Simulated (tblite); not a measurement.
C₅H₁₃FOSi₂.
Atom-mapped SMILES: `[CH3:1]/[C:2](=[CH:3]\[CH2:4][SiH3:5])[O:6][SiH2:7][CH2:8][F:9]` (hydrogens: H10, H11, H12 on C1; H13 on C3; H14, H15 on C4; H16, H17, H18 on Si5; H19, H20 on Si7; H21, H22 on C8)

Computed with GFN2-xTB (tblite), gas phase: L-BFGS steps from a force-field or distance-geometry start until the largest atomic force falls under 0.01 eV/Å.

Step 168: E = -806.0298 eV
```
atom  x, y, z in Å  |  force x, y, z in eV/Å
C1     -0.4257   -1.3659    0.9702    0.000  -0.002  -0.001
C2     -0.1059   -0.3062   -0.0415   -0.005   0.001  -0.006
C3     -1.0139    0.2920   -0.8089   -0.009   0.008   0.001
C4     -2.4788    0.0300   -0.7747    0.003  -0.014  -0.013
Si5    -3.3865    1.2992    0.3287    0.042   0.006  -0.002
O6      1.2053    0.0508   -0.1934    0.004  -0.019  -0.008
Si7     2.6244   -0.5797    0.2538    0.002  -0.004   0.006
C8      3.8486    0.5870   -0.6277    0.000  -0.005   0.003
F9      5.1423    0.2125   -0.3182    0.000   0.010   0.003
H10    -0.6611   -2.3076    0.4735    0.012  -0.001   0.009
H11    -1.2826   -1.0721    1.5719   -0.006  -0.001  -0.005
H12     0.4272   -1.5240    1.6223   -0.006  -0.006   0.003
H13    -0.6798    1.0500   -1.5028    0.016  -0.008   0.013
H14    -2.6814   -0.9798   -0.4215    0.013  -0.009   0.008
H15    -2.8745    0.1000   -1.7882   -0.002   0.004  -0.007
H16    -2.8699    1.2108    1.6964   -0.010   0.010  -0.017
H17    -3.1604    2.6410   -0.2097   -0.016  -0.004   0.024
H18    -4.8161    0.9811    0.3121   -0.003   0.011   0.004
H19     2.8478   -0.5192    1.7030   -0.012   0.010  -0.018
H20     2.8073   -1.9571   -0.2134   -0.014   0.015   0.003
H21     3.7486    1.6290   -0.3160    0.003   0.004   0.008
H22     3.7745    0.5476   -1.7166   -0.013  -0.007  -0.009
```

Step 169: E = -806.0300 eV
```
atom  x, y, z in Å  |  force x, y, z in eV/Å
C1     -0.4245   -1.3668    0.9657    0.000   0.000  -0.003
C2     -0.1062   -0.3034   -0.0424    0.003   0.006  -0.007
C3     -1.0138    0.2978   -0.8078   -0.009   0.010   0.002
C4     -2.4783    0.0351   -0.7769    0.001  -0.019  -0.014
Si5    -3.3903    1.2941    0.3329    0.048   0.027   0.021
O6      1.2049    0.0540   -0.1943    0.012  -0.019  -0.006
Si7     2.6231   -0.5740    0.2597    0.004  -0.013   0.005
C8      3.8523    0.5791   -0.6327   -0.006   0.004   0.000
F9      5.1442    0.2041   -0.3171   -0.002   0.010   0.002
H10    -0.6460   -2.3104    0.4663    0.011  -0.001   0.011
H11    -1.2888   -1.0813    1.5607   -0.010  -0.003  -0.007
H12     0.4243   -1.5166    1.6251   -0.004  -0.007   0.001
H13    -0.6792    1.0593   -1.4976    0.017  -0.010   0.011
H14    -2.6814   -0.9771   -0.4316    0.015  -0.019   0.012
H15    -2.8729    0.1119   -1.7902   -0.003   0.005  -0.016
H16    -2.8725    1.2055    1.7009   -0.013   0.005  -0.029
H17    -3.1712    2.6400   -0.1986   -0.016  -0.004   0.022
H18    -4.8179    0.9696    0.3159   -0.012   0.008   0.005
H19     2.8451   -0.4986    1.7085   -0.013   0.009  -0.020
H20     2.8044   -1.9565   -0.1937   -0.015   0.021   0.006
H21     3.7550    1.6250   -0.3327    0.004   0.003   0.011
H22     3.7791    0.5287   -1.7212   -0.011  -0.011  -0.008
```

Step 170: E = -806.0305 eV
```
atom  x, y, z in Å  |  force x, y, z in eV/Å
C1     -0.4228   -1.3685    0.9588    0.000   0.000  -0.002
C2     -0.1074   -0.3002   -0.0447    0.015   0.009  -0.004
C3     -1.0144    0.3056   -0.8071   -0.005   0.009   0.004
C4     -2.4785    0.0423   -0.7815   -0.001  -0.022  -0.013
Si5    -3.3939    1.2871    0.3397    0.045   0.051   0.050
O6      1.2039    0.0571   -0.1969    0.022  -0.018  -0.004
Si7     2.6206   -0.5651    0.2696    0.006  -0.018   0.001
C8      3.8562    0.5675   -0.6398   -0.013   0.019  -0.005
F9      5.1459    0.1923   -0.3159   -0.003   0.007   0.000
H10    -0.6206   -2.3159    0.4563    0.007   0.002   0.015
H11    -1.2993   -1.0969    1.5421   -0.013  -0.007  -0.013
H12     0.4193   -1.5041    1.6302   -0.006  -0.007  -0.003
H13    -0.6782    1.0719   -1.4906    0.017  -0.009   0.005
H14    -2.6821   -0.9736   -0.4484    0.017  -0.029   0.014
H15    -2.8716    0.1309   -1.7941   -0.004   0.002  -0.024
H16    -2.8739    1.1946    1.7075   -0.018  -0.002  -0.043
H17    -3.1833    2.6391   -0.1796   -0.016  -0.007   0.017
H18    -4.8198    0.9559    0.3226   -0.015   0.006   0.005
H19     2.8406   -0.4649    1.7170   -0.015   0.007  -0.017
H20     2.8015   -1.9553   -0.1610   -0.017   0.022   0.008
H21     3.7634    1.6188   -0.3575    0.003   0.002   0.015
H22     3.7839    0.5008   -1.7276   -0.006  -0.017  -0.006
```

**Question.** Estimate the geometry and energy of step 171. (The exact step hangs on the optimiser's Hessian estimate; all steps are aligned on step 170, rigid shifts and turns removed.)

**Answer.** E = -806.0311 eV, largest force 0.105 eV/Å
```
atom  x, y, z in Å  |  force x, y, z in eV/Å
C1     -0.4207   -1.3713    0.9487   -0.004  -0.010   0.005
C2     -0.1098   -0.2965   -0.0491    0.026   0.004   0.003
C3     -1.0158    0.3154   -0.8076    0.005   0.004   0.005
C4     -2.4798    0.0517   -0.7900   -0.006  -0.019  -0.007
Si5    -3.3961    1.2775    0.3504    0.031   0.070   0.072
O6      1.2019    0.0600   -0.2017    0.033  -0.017   0.001
Si7     2.6165   -0.5519    0.2851    0.014  -0.017  -0.008
C8      3.8597    0.5517   -0.6500   -0.021   0.040  -0.012
F9      5.1467    0.1774   -0.3149   -0.008   0.003  -0.006
H10    -0.5811   -2.3252    0.4437    0.004   0.024   0.027
H11    -1.3162   -1.1209    1.5132   -0.001  -0.018  -0.030
H12     0.4106   -1.4840    1.6387   -0.022  -0.004  -0.014
H13    -0.6765    1.0879   -1.4822    0.015  -0.008  -0.005
H14    -2.6840   -0.9698   -0.4749    0.016  -0.028   0.012
H15    -2.8714    0.1592   -1.8015    0.002  -0.004  -0.022
H16    -2.8725    1.1729    1.7165   -0.020  -0.010  -0.052
H17    -3.1932    2.6388   -0.1477   -0.014  -0.013   0.010
H18    -4.8213    0.9419    0.3328   -0.009   0.005   0.005
H19     2.8335   -0.4134    1.7297   -0.020   0.005  -0.017
H20     2.7984   -1.9527   -0.1097   -0.020   0.025   0.010
H21     3.7732    1.6104   -0.3939   -0.001  -0.008   0.017
H22     3.7875    0.4604   -1.7365    0.001  -0.024   0.006
```

The energy changes by -0.0006 eV. The first-order estimate −F·Δx gives -0.0009 eV and the mean of the old and new forces, exact on a quadratic surface, -0.0006 eV. The step makes an angle of 87° with the force vector and moves no atom by more than 0.054 Å.

What follows is the cost of the whole relaxation. Time: 2.0 s of wall time. Hardware: an Arm Neoverse V2 with one thread, on a shared host.
